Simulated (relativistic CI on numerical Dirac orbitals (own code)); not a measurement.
Radial Dirac CI calculation of Ds50+.

Command:

```sh
python run_levels.py task.json out
```

Input:

```
atom Ds  Z=110  charge=50  electrons=60
nucleus A=282  rms_radius_fm=6.0522
hamiltonian dirac-coulomb  breit=on  qed=on  c_scale=1
orbitals kli  potential=per-configuration
slater_scale 1
correlation none
mixing on
grid step=0.0125 r_max=3.9
scf mixing=0.4 start=green max_iterations=30 tolerance=2e-08 node_fill=0.05
configurations
  [Kr] 4d10 4f14
  [Kr] 4d10 4f13 5s
  [Kr] 4d10 4f12 5s2
  [Kr] 4d10 4f13 5p
  [Kr] 4d10 4f12 5s 5p
end
```

Output:

```
SCF 1: [Kr] 4d10 4f14
 iter      energy (Ha)   residual   last orbital (Ha)
    1    -42810.396380   1.06e+01   -202.90962
    2    -43343.989710   5.69e+00   -151.67290
    3    -43538.105864   5.32e-01   -104.07284
    4    -43541.102572   3.63e-01   -107.13200
    5    -43541.777946   2.25e-02   -104.44839
    6    -43541.777402   8.32e-04   -104.29538
    7    -43541.777765   1.74e-04   -104.28716
    8    -43541.777799   9.42e-06   -104.28849
    9    -43541.777803   7.92e-06   -104.28858
   10    -43541.777801   3.29e-08   -104.28852
   11    -43541.777801   3.25e-09   -104.28852
SCF 2: [Kr] 4d10 4f13 5s
 iter      energy (Ha)   residual   last orbital (Ha)
    1    -42817.010999   1.06e+01   -142.88003
    2    -43334.242724   5.68e+00   -116.72714
    3    -43523.946975   5.22e-01    -91.32050
    4    -43526.570470   3.71e-01    -91.83939
    5    -43527.272720   2.21e-02    -90.27977
    6    -43527.271752   1.10e-03    -90.22695
    7    -43527.271949   5.13e-04    -90.21952
    8    -43527.272058   2.24e-06    -90.22087
    9    -43527.272059   6.33e-06    -90.22088
   10    -43527.272058   3.73e-09    -90.22086
SCF 3: [Kr] 4d10 4f12 5s2
 iter      energy (Ha)   residual   last orbital (Ha)
    1    -42822.457713   1.05e+01   -142.88003
    2    -43323.619573   5.63e+00   -116.91509
    3    -43509.215305   4.97e-01    -91.60306
    4    -43511.532018   3.53e-01    -92.08041
    5    -43512.157620   2.02e-02    -90.58421
    6    -43512.156127   2.10e-03    -90.53124
    7    -43512.156665   4.73e-04    -90.52797
      ... 14 steps not shown
SCF 5: [Kr] 4d10 4f12 5s 5p
 iter      energy (Ha)   residual   last orbital (Ha)
    1    -42812.401301   1.04e+01   -122.84075
    2    -43313.513455   5.62e+00   -100.01055
    3    -43499.166399   4.93e-01    -78.25714
    4    -43501.429824   3.48e-01    -78.55831
    5    -43502.045947   1.96e-02    -77.29608
    6    -43502.044965   2.12e-03    -77.25449
    7    -43502.045478   4.47e-04    -77.25109
    8    -43502.045558   2.07e-06    -77.25195
    9    -43502.045559   4.71e-06    -77.25196
   10    -43502.045558   9.50e-09    -77.25194
orbital energies (Ha): 3d5/2 -287.9209  4s -173.4480  4p1/2 -165.1050  4p3/2 -139.6352  4d3/2 -126.6729  4d5/2 -122.3526  4f5/2 -105.5967  4f7/2 -104.2885
configuration averages (Ha): Dirac-Coulomb, Breit, QED
  4f14                        -43541.777801   72.794337   52.970582
  4f13 5s                     -43527.272058   72.857474   53.063554
  4f12 5s2                    -43512.156763   72.923090   53.157378
  4f13 5p                     -43517.000055   72.858257   52.997816
  4f12 5s 5p                  -43502.045558   72.923783   53.091508
levels: no., configuration, term, J, E (cm-1), weight
   1 4f14                   1S   0                0.0  1.00
   2 4f13 5s                3F*  4          3095196.9  1.00
   3 4f13 5s                1F*  3          3105754.1  0.54
   4 4f13 5s                3F*  2          3371019.7  1.00
   5 4f13 5s                3F*  3          3378485.2  0.54
   6 4f13 5p                3D   3          3978982.0  0.56
   7 4f13 5p                3G   4          3984213.9  0.42
   8 4f13 5p                3G   3          4253440.8  0.74
   9 4f13 5p                3F   2          4269539.8  0.44
  10 4f13 5p                3G   5          6003497.1  1.00
  11 4f13 5p                1D   2          6009888.7  0.55
  12 4f13 5p                1F   3          6023547.2  0.43
  13 4f13 5p                3F   4          6038890.2  0.72
  14 4f13 5p                3D   1          6265239.9  1.00
lowest total energy -43416.013294 Ha
end: converged
```

Against the reference input this run has: iteration limit 30. The reference run ends at -43416.013294 Ha with Breit and QED terms. The change (iteration limit 30) leaves the energy and the levels as they were.
